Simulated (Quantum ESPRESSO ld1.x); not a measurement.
ld1.x (Quantum ESPRESSO 7.5) input

```
 &input
    atom='Ra',
    iswitch=1,
    rel=2,
    dft='BLYP',
    config='[Hg] 6p4.5 7p0.5 7s0 6d0',
    rel_dist='average',
    verbosity='high',
    lsmall=.true.,
    prefix='ld1',
    max_out_wfc=37,
    file_charge='ld1.rho',
 /
```

Command: `OMP_NUM_THREADS=1 ld1.x < ld1.in > ld1.out`

It prints (banner and zero overlaps left out):

```
     Program LD1 v.7.5 starts

     --------------------------- All-electron run ----------------------------

     dirac relativistic calculation

     atomic number is 88.00
     dft =BLYP   lsd =0 sic =0 latt =0  beta=0.20 tr2=1.0E-14
     Exchange-correlation= BLYP
                           (   1   3   1   3   0   0   0)
     mesh =2137 r(mesh) = 100.55081 a.u. xmin = -8.00 dx = 0.00800
     1 Ry =  13.60569312 eV, c = 137.03599908

     n l j   nl                  e(Ry)          e(Ha)          e(eV)
     Spin orbit split results
     1 0 0.5 1S 1( 2.00)   -7648.259563239   -3824.129781620-104059.8725424
     2 0 0.5 2S 1( 2.00)   -1405.721437895    -702.860718948 -19125.8145004
     2 1 0.5 2P 1( 2.00)   -1353.323712095    -676.661856048 -18412.9071228
     2 1 1.5 2P 1( 4.00)   -1127.131683549    -563.565841775 -15335.4077956
     3 0 0.5 3S 1( 2.00)    -350.104651567    -175.052325784  -4763.4164502
     3 1 0.5 3P 1( 2.00)    -326.386971189    -163.193485594  -4440.7209693
     3 1 1.5 3P 1( 4.00)    -274.897409650    -137.448704825  -3740.1697960
     4 0 0.5 4S 1( 2.00)     -87.366955465     -43.683477732  -1188.6879851
     4 1 0.5 4P 1( 2.00)     -76.846810903     -38.423405452  -1045.5541266
     4 1 1.5 4P 1( 4.00)     -63.736021984     -31.868010992   -867.1727560
     3 2 1.5 3D 1( 4.00)    -236.836508664    -118.418254332  -3222.3248572
     3 2 2.5 3D 1( 6.00)    -226.164721743    -113.082360872  -3077.1277993
     5 0 0.5 5S 1( 2.00)     -19.734936981      -9.867468490   -268.5074964
     5 1 0.5 5P 1( 2.00)     -15.824437482      -7.912218741   -215.3024402
     5 1 1.5 5P 1( 4.00)     -12.940481765      -6.470240882   -176.0642238
     4 2 1.5 4D 1( 4.00)     -46.835048056     -23.417524028   -637.2232912
     4 2 2.5 4D 1( 6.00)     -44.401277797     -22.200638899   -604.1101600
     6 0 0.5 6S 1( 2.00)      -4.435366346      -2.217683173    -60.3462334
     5 2 1.5 5D 1( 4.00)      -7.276456713      -3.638228356    -99.0012371
     5 2 2.5 5D 1( 6.00)      -6.865669126      -3.432834563    -93.4121872
     4 3 2.5 4F 1( 6.00)     -22.276100067     -11.138050034   -303.0817815
     4 3 3.5 4F 1( 8.00)     -21.670981202     -10.835490601   -294.8487199
     6 1 0.5 6P 1( 1.50)      -3.352311806      -1.676155903    -45.6105257
     6 1 1.5 6P 1( 3.00)      -2.879393619      -1.439696809    -39.1761460
     7 1 0.5 7P 1( 0.17)      -1.249406546      -0.624703273    -16.9990421
     7 1 1.5 7P 1( 0.33)      -1.143196240      -0.571598120    -15.5539772
     7 0 0.5 7S 1( 0.00)      -1.547163285      -0.773581643    -21.0502289
     6 2 1.5 6D 1( 0.00)      -1.610187701      -0.805093851    -21.9077197
     6 2 2.5 6D 1( 0.00)      -1.564309558      -0.782154779    -21.2835158
     Averaged results
     1 0     1S 1( 2.00)   -7648.259563239   -3824.129781620-104059.8725424
     2 0     2S 1( 2.00)   -1405.721437895    -702.860718948 -19125.8145004
     2 1     2P 1( 6.00)   -1202.529026398    -601.264513199 -16361.2409047
     3 0     3S 1( 2.00)    -350.104651567    -175.052325784  -4763.4164502
     3 1     3P 1( 6.00)    -292.060596830    -146.030298415  -3973.6868538
     4 0     4S 1( 2.00)     -87.366955465     -43.683477732  -1188.6879851
     4 1     4P 1( 6.00)     -68.106284957     -34.053142479   -926.6332129
     3 2     3D 1(10.00)    -230.433436512    -115.216718256  -3135.2066225
     5 0     5S 1( 2.00)     -19.734936981      -9.867468490   -268.5074964
     5 1     5P 1( 6.00)     -13.901800337      -6.950900169   -189.1436292
     4 2     4D 1(10.00)     -45.374785901     -22.687392950   -617.3554125
     6 0     6S 1( 2.00)      -4.435366346      -2.217683173    -60.3462334
     5 2     5D 1(10.00)      -7.029984160      -3.514992080    -95.6478071
     4 3     4F 1(14.00)     -21.930317859     -10.965158929   -298.3771749
     6 1     6P 1( 4.50)      -3.037033015      -1.518516507    -41.3209392
     7 1     7P 1( 0.50)      -1.178599675      -0.589299838    -16.0356655
     7 0     7S 1( 0.00)      -1.547163285      -0.773581643    -21.0502289
     6 2     6D 1( 0.00)      -1.582660815      -0.791330408    -21.5331974

     final scf error:  2.5E-15 reached in  28 iterations

     Etot =  -50098.444141 Ry,  -25049.222071 Ha, -681624.056924 eV

     Ekin =   60102.690777 Ry,   30051.345389 Ha,  817738.766581 eV
     Encl = -128045.574663 Ry,  -64022.787331 Ha,-1742148.794617 eV
     Eh   =   18728.599242 Ry,    9364.299621 Ha,  254815.573905 eV
     Exc  =    -884.159497 Ry,    -442.079749 Ha,  -12029.602793 eV
```

Run on one thread of a shared host, so times are rough (Intel(R) Xeon(R) Processor @ 2.60GHz): 0.79 s of CPU time, 1 s wall, 28 iterations on 2137 mesh points.
